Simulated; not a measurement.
Species: Er2+. Configuration: [Xe] 4f12. Calculated with a radial shooting solver on a logarithmic mesh with Libxc functionals: Dirac Kohn-Sham, exchange-only B88, spin-unpolarised, spherical densities, finite nucleus; open shells are shared between the two j in proportion to 2j + 1; Fermi nuclear charge, rms radius 5.2516 fm.

Radial electron density D(r) = 4 pi r^2 rho(r):

| r (bohr) | D(r) (e/bohr) |
|---|---|
| 0.001358 | 8.757 |
| 0.00184 | 13.91 |
| 0.002493 | 21.57 |
| 0.003379 | 32.42 |
| 0.00458 | 46.68 |
| 0.006207 | 63.49 |
| 0.008412 | 80.08 |
| 0.0114 | 91.70 |
| 0.01545 | 93.85 |
| 0.02094 | 87.50 |
| 0.02838 | 83.38 |
| 0.03846 | 94.75 |
| 0.05213 | 116.1 |
| 0.07065 | 119.3 |
| 0.09651 | 98.27 |
| 0.1308 | 96.31 |
| 0.1773 | 109.3 |
| 0.2402 | 80.92 |
| 0.3256 | 50.36 |
| 0.4413 | 58.87 |
| 0.598 | 49.64 |
| 0.8105 | 25.42 |
| 1.098 | 14.49 |
| 1.489 | 8.534 |
| 2.018 | 3.163 |
| 2.734 | 0.6317 |
| 3.706 | 0.06614 |
| 5.022 | 0.003965 |
| 6.807 | 0.0001327 |

D(r) has 4 maxima, at r = 0.0141, 0.0627, 0.174, 0.474 bohr, and minima at 0.0273, 0.114, 0.339 bohr, inside which lie 2.02, 11.16, 29.67 electrons.

Timing: the calculation behind this took 0.23 s of wall time on one thread of Arm Neoverse N1. The host was shared, so the time is rough.
